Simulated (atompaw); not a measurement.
## Cutoff test, S (Z = 16), PAW (atompaw)

S, PAW, made with atompaw 4.2.0.5 (LDA (PW92), non-relativistic). Core [Ne], reference 3s2 3p1 (charge +3). Waves: 3s (bound): rc 1.45 bohr; 3s channel at -3.25 Ry: rc 1.45 bohr; 3p (bound): rc 1.45 bohr; 3p channel at -1.35 Ry: rc 1.35 bohr. Local part: troulliermartins scheme with l = 2 at 0 Ry, radius 1.30 bohr. Core correction: smooth core density matched at 1.00 bohr. Augmentation charge: sinc compensation charge, radius 1.10 bohr; PAW radius 1.45 bohr; waves and projectors: custom polynom vanderbiltortho.

The pseudo-atom Hamiltonian at the reference potential is diagonalised in spherical Bessel functions j_l(qr) that vanish at 20 bohr, with q² up to the cutoff. All-electron valence levels (Ry): 3s -3.8309, 3p -2.9707.

How do the lowest levels (Ry) of each channel move with the cutoff, and are there ghosts?

```json
{"cutoff (Ry)": "8", "s #1": "-3.8473", "s #2": "-1.4076", "s #3": "-0.6998", "p #1": "-2.9172", "p #2": "-1.1115", "d #1": "-1.5035", "d #2": "-0.6923", "f #1": "-0.6524", "f #2": "-0.3990", "Σ f·Δε (mRy)": "86.4"}
{"cutoff (Ry)": "10", "s #1": "-3.8481", "s #2": "-1.4079", "s #3": "-0.7002", "p #1": "-2.9524", "p #2": "-1.1282", "d #1": "-1.5506", "d #2": "-0.7091", "f #1": "-0.6546", "f #2": "-0.4003", "Σ f·Δε (mRy)": "52.7"}
{"cutoff (Ry)": "12", "s #1": "-3.8490", "s #2": "-1.4080", "s #3": "-0.7004", "p #1": "-2.9643", "p #2": "-1.1345", "d #1": "-1.5887", "d #2": "-0.7227", "f #1": "-0.6558", "f #2": "-0.4011", "Σ f·Δε (mRy)": "42.6"}
{"cutoff (Ry)": "15", "s #1": "-3.8492", "s #2": "-1.4086", "s #3": "-0.7010", "p #1": "-2.9667", "p #2": "-1.1360", "d #1": "-1.6198", "d #2": "-0.7339", "f #1": "-0.6568", "f #2": "-0.4017", "Σ f·Δε (mRy)": "40.6"}
{"cutoff (Ry)": "18", "s #1": "-3.8527", "s #2": "-1.4336", "s #3": "-0.7413", "p #1": "-2.9668", "p #2": "-1.1360", "d #1": "-1.6570", "d #2": "-0.7473", "f #1": "-0.6571", "f #2": "-0.4019", "Σ f·Δε (mRy)": "47.4"}
{"cutoff (Ry)": "21", "s #1": "-4.8147", "s #2": "-3.7928", "s #3": "-1.3860", "p #1": "-2.9675", "p #2": "-1.1363", "d #1": "-1.6773", "d #2": "-0.7547", "f #1": "-0.6573", "f #2": "-0.4021", "Σ f·Δε (mRy)": "79.4"}
{"cutoff (Ry)": "30", "s #1": "-16.6638", "s #2": "-3.8302", "s #3": "-1.3929", "p #1": "-2.9700", "p #2": "-1.1380", "d #1": "-1.7172", "d #2": "-0.7692", "f #1": "-0.6576", "f #2": "-0.4022", "Σ f·Δε (mRy)": "1.9"}
{"cutoff (Ry)": "35", "s #1": "-20.8666", "s #2": "-3.8303", "s #3": "-1.3929", "p #1": "-2.9705", "p #2": "-1.1385", "d #1": "-1.7354", "d #2": "-0.7758", "f #1": "-0.6577", "f #2": "-0.4023", "Σ f·Δε (mRy)": "1.3"}
{"cutoff (Ry)": "40", "s #1": "-23.0995", "s #2": "-3.8305", "s #3": "-1.3930", "p #1": "-2.9706", "p #2": "-1.1386", "d #1": "-1.7500", "d #2": "-0.7811", "f #1": "-0.6577", "f #2": "-0.4023", "Σ f·Δε (mRy)": "0.9"}
{"cutoff (Ry)": "45", "s #1": "-23.9055", "s #2": "-3.8306", "s #3": "-1.3930", "p #1": "-2.9706", "p #2": "-1.1387", "d #1": "-1.7578", "d #2": "-0.7839", "f #1": "-0.6577", "f #2": "-0.4023", "Σ f·Δε (mRy)": "0.5"}
{"cutoff (Ry)": "50", "s #1": "-24.5349", "s #2": "-3.8308", "s #3": "-1.3930", "p #1": "-2.9706", "p #2": "-1.1387", "d #1": "-1.7667", "d #2": "-0.7872", "f #1": "-0.6577", "f #2": "-0.4023", "Σ f·Δε (mRy)": "0.2"}
{"cutoff (Ry)": "400", "s #1": "-24.9440", "s #2": "-3.8309", "s #3": "-1.3930", "p #1": "-2.9707", "p #2": "-1.1387", "d #1": "-1.7796", "d #2": "-0.7919", "f #1": "-0.6578", "f #2": "-0.4023", "Σ f·Δε (mRy)": "0.0"}
```

Result: ghost state, extra bound levels that the all-electron valence spectrum of the same l lacks: s at -339.4 eV (a true bound ghost makes a file unfit for plane-wave use); 10 mRy is reached at 25 Ry and 1 mRy at 40 Ry.

Cost: the atompaw run behind this took 0.27 s of wall time on one thread (processor not recorded).
